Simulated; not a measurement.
Reactions of CH₆FNOSi, SMILES `N[SiH2]OCF`.

Computed with an electronic-structure code on PBE0-D4/def2-TZVP structures; ΔE is electronic, products minus reactants. CCSD(T)/CBS is the MP2 limit (def2-TZVPP, def2-QZVPP) plus CCSD(T) − MP2 in def2-TZVPP, frozen cores. This one scheme is used for every species. DFT in def2-TZVPP. No spin–orbit coupling; open shells (•) take unrestricted orbitals. One conformer a species, not always the lowest.

```json
{"reaction": "`N[SiH2]OCF` → `[O]CF`• + `N[SiH2]`•", "PBE-D4 (kJ/mol)": "446", "B2PLYP (kJ/mol)": "479"}
{"reaction": "`N[SiH2]OCF` + `N[Si](F)(F)[SiH3]` → `N[SiH2][Si](N)(F)F` + `FCO[SiH3]`", "PBE-D4 (kJ/mol)": "29", "B2PLYP (kJ/mol)": "29"}
{"reaction": "`N[SiH2]OCF` + CH₄ → `C[SiH2]OCF` + NH₃", "PBE-D4 (kJ/mol)": "58", "B2PLYP (kJ/mol)": "68"}
{"reaction": "`N[SiH2]OCF` → `OCN[SiH2]F`", "PBE-D4 (kJ/mol)": "-53", "B2PLYP (kJ/mol)": "-52"}
{"reaction": "`N[SiH2]OCF` → `NC(F)[SiH2]O`", "PBE-D4 (kJ/mol)": "58", "B2PLYP (kJ/mol)": "73"}
{"reaction": "`N[SiH2]OCF` + `N=CB(O)Cl` → `N[SiH2]B(O)Cl` + `N=COCF`", "PBE-D4 (kJ/mol)": "141", "B2PLYP (kJ/mol)": "169"}
{"reaction": "`N[SiH2]OCF` + H₂O → `O[SiH2]OCF` + NH₃", "PBE-D4 (kJ/mol)": "-40", "B2PLYP (kJ/mol)": "-46"}
{"reaction": "`N[SiH2]OCF` + H₂ → `CO[SiH2]N` + H–F", "PBE-D4 (kJ/mol)": "-59", "B2PLYP (kJ/mol)": "-64"}
{"reaction": "`N[SiH2]OCF` + `N[SiH](O)F` → `N[SiH2]O[SiH](N)F` + `OCF`", "PBE-D4 (kJ/mol)": "-23", "B2PLYP (kJ/mol)": "-22"}
{"reaction": "`N[SiH2]OCF` → `CO[SiH](N)F`", "PBE-D4 (kJ/mol)": "-193", "B2PLYP (kJ/mol)": "-209"}
```

(1) Give the CCSD(T)/CBS values in the same order. (Best estimate.)

Largest T1 diagnostic: 0.021, for `[O]CF`•.

Answers

(1) Computed: 506, 29, 64, -57, 71, 171, -41, -72, -24, -213 kJ/mol.

Wall times of runs on species here (2 to 13 atoms): PBE0-D4/def2-TZVPP single point (23 runs), 0.05 to 6 s each on 2 to 4 threads, plus one NVIDIA H100 GPU for 2 of the runs; PBE0-D4/def2-TZVP vibrational analysis (17 runs), 0.15 s to 4.8 min each on 2 to 4 threads. They ran on various AMD EPYC, Arm Neoverse and Intel Xeon processors (where recorded). Some hosts and some GPUs were shared with other jobs. The program was a development build.
